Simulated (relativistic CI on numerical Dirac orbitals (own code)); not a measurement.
## Cm⁵²⁺: computed level list

Method of calculation: Dirac-Coulomb-Breit CI, orbitals from a KLI potential per configuration, model QED (radiative potential, 1s self-energy scaled to tabulated hydrogen-like ionisation energies), unscaled Slater integrals (own radial code, finite nucleus).

CI space (outside the closed core [Ar] 3d10): 4s²4p⁶4d⁸, 4s²4p⁶4d⁷4f, 4s²4p⁵4d⁹, 4s²4p⁵4d⁸4f, 4s4p⁶4d⁹, 4s4p⁶4d⁸4f, 4s²4p⁶4d⁷5s, 4s²4p⁶4d⁶4f5s, 4s²4p⁶4d⁷5p, 4s²4p⁵4d⁸5s, 4s²4p⁶4d⁷5f, 4p⁶4d⁹4f, 4s²4p⁶4d⁶5s5p, 4s4p⁶4d⁷4f5s, 4s²4p⁵4d⁸5d, 4s²4p⁶4d⁷6p, 4s4p⁶4d⁸5p, 4s²4p⁵4d⁸5g, 4s²4p⁶4d⁷6f, 4p⁶4d⁹5p, 4s²4p⁵4d⁸6s, 4p⁶4d⁸4f5s, 4s²4p⁶4d⁷7p, 4p⁶4d¹⁰, 4p⁵4d¹⁰4f, 4p⁶4d⁹5s, 4p⁵4d¹⁰5s, 4p⁵4d⁹4f5s. Double excitations out of closed p, d and f shells are left out; levels of such configurations are missing from the list, as are those of other unlisted configurations, and high levels can miss mixing partners. These lack a partner that the ground configuration has and come out too high: 4s²4p⁵4d⁸5d, 4s²4p⁵4d⁸5g, 4s²4p⁵4d⁸6s.

The lowest level is 4s²4p⁶4d⁸ ³F4, with 84 % of that term; Hund's rules for 4s²4p⁶4d⁸ give ³F with J = 4, in agreement.

| No. | Configuration | Term | J | E (cm⁻¹) | % | Lifetime (s) |
| --- | --- | --- | --- | --- | --- | --- |
| 1 | 4s²4p⁶4d⁸ | ³F | 4 | 0 | 84 |  |
| 2 | 4s²4p⁶4d⁸ | ¹D | 2 | 43300 | 48 | 2.79e+01 |
| 3 | 4s²4p⁶4d⁸ | ¹S | 0 | 148004 | 52 | 7.85e-02 |
| 4 | 4s²4p⁶4d⁸ | ³F | 3 | 545319 | 100 | 2.64e-07 |
| 5 | 4s²4p⁶4d⁸ | ³P | 2 | 591655 | 51 | 4.62e-07 |
| 6 | 4s²4p⁶4d⁸ | ³P | 1 | 613048 | 100 | 3.81e-07 |
| 7 | 4s²4p⁶4d⁸ | ¹G | 4 | 614986 | 84 | 9.71e-07 |
| 8 | 4s²4p⁶4d⁸ | ³F | 2 | 1126604 | 63 | 1.73e-07 |
| 9 | 4s²4p⁶4d⁸ | ³P | 0 | 1247176 | 52 | 1.39e-07 |
| 10 | 4d⁷(2G)4f | ³G° | 4 | 2400102 | 29 | 3.49e-10 |
| 11 | 4d⁷(4F)4f | ⁵G° | 5 | 2416451 | 28 | 1.93e-09 |
| 12 | 4d⁷(2G)4f | ³F° | 3 | 2424891 | 21 | 2.09e-10 |
| 13 | 4d⁷(2G)4f | ³P° | 2 | 2431860 | 25 | 8.16e-10 |
| 14 | 4d⁷(2D)4f | ³F° | 2 | 2441986 | 45 | 2.94e-10 |
| 15 | 4d⁷(4F)4f | ³H° | 6 | 2444110 | 24 | 2.28e-04 |
| 16 | 4d⁷(4F)4f | ³I° | 7 | 2450264 | 33 | 4.58e-02 |
| 17 | 4d⁷(2P)4f | ³D° | 1 | 2461097 | 60 | 2.08e-10 |
| 18 | 4d⁷(2P)4f | ³G° | 4 | 2474405 | 30 | 4.44e-09 |
| 19 | 4d⁷(2P)4f | ³F° | 3 | 2490120 | 31 | 5.77e-09 |
| 20 | 4d⁷(2D)4f | ³P° | 0 | 2515595 | 61 | 5.13e-09 |
| 21 | 4d⁷(2D)4f | ³F° | 3 | 2546227 | 33 | 6.26e-10 |
| 22 | 4d⁷(2D)4f | ³H° | 5 | 2551693 | 25 | 4.19e-09 |
| 23 | 4d⁷(2D)4f | ³P° | 1 | 2561500 | 34 | 4.56e-10 |
| 24 | 4d⁷(2D)4f | ³D° | 2 | 2570407 | 31 | 1.34e-09 |
| 25 | 4d⁷(2D)4f | ³G° | 4 | 2572173 | 29 | 2.54e-09 |
| 26 | 4d⁷(2G)4f | ³H° | 6 | 2577747 | 45 | 4.29e-06 |
| 27 | 4d⁷(4F)4f | ⁵I° | 8 | 2588219 | 53 | 2.97e-05 |
| 28 | 4d⁷(2G)4f | ³D° | 3 | 2594324 | 28 | 2.16e-10 |
| 29 | 4d⁷(2D)4f | ³D° | 2 | 2597828 | 23 | 9.90e-11 |
| 30 | 4d⁷(2G)4f | ³I° | 7 | 2608780 | 42 | 1.77e-05 |
| 31 | 4s²4p⁵4d⁹ | ³F° | 4 | 2617942 | 57 | 1.03e-10 |
| 32 | 4s²4p⁶4d⁷4f | ³D° | 2 | 2631273 | 21 | 1.15e-10 |
| 33 | 4d⁷(2P)4f | ³G° | 5 | 2645927 | 49 | 4.96e-09 |
| 34 | 4d⁷(2P)4f | ³F° | 4 | 2681362 | 33 | 7.34e-11 |
| 35 | 4d⁷(2D)4f | ³H° | 6 | 2701865 | 51 | 1.76e-05 |
| 36 | 4d⁷(2D)4f | ³F° | 4 | 2733152 | 37 | 3.87e-11 |
| 37 | 4d⁷(2G)4f | ³P° | 1 | 2735063 | 28 | 1.33e-11 |
| 38 | 4d⁷(2D)4f | ³P° | 2 | 2744139 | 29 | 1.59e-10 |
| 39 | 4s²4p⁶4d⁷4f | ³H° | 5 | 2753974 | 22 | 1.87e-12 |
| 40 | 4d⁷(2D)4f | ³D° | 3 | 2766096 | 25 | 2.68e-12 |
| 41 | 4s²4p⁵4d⁹ | ³F° | 4 | 2766202 | 24 | 1.95e-12 |
| 42 | 4d⁷(2D)4f | ³G° | 5 | 2769829 | 42 | 3.47e-08 |
| 43 | 4d⁷(2D)4f | ³D° | 3 | 2784536 | 27 | 6.31e-12 |
| 44 | 4s²4p⁶4d⁷4f | ³D° | 2 | 2798890 | 24 | 1.99e-12 |
| 45 | 4d⁷(2D)4f | ³F° | 3 | 2801083 | 23 | 1.97e-12 |

Energies count from the lowest computed level; ° marks odd parity; lifetimes are radiative, by E1, M1, E2, M2, E3 decay to levels of this space only. Percentages are summed over parent terms; the parents shown are those of the largest component, closed shells are left out there.

The mean weight of the leading LS term, summed over parents, in these 45 levels is 41 %, and that of the leading jj configuration (from the same eigenvectors) 87 %, so jj coupling describes them better and the LS labels are nominal.

At this charge energies of transitions that change n are usually good to better than 1 %, and those within a shell (Δn = 0) to a few per cent.

LS names give the leading component of a level, which can be under half, so a name can repeat, a term be missing and a line seem to break the LS rules.

Time and hardware: the run behind this took 9.3 s of wall time on one thread of Arm Neoverse N1. The host was shared with other jobs.
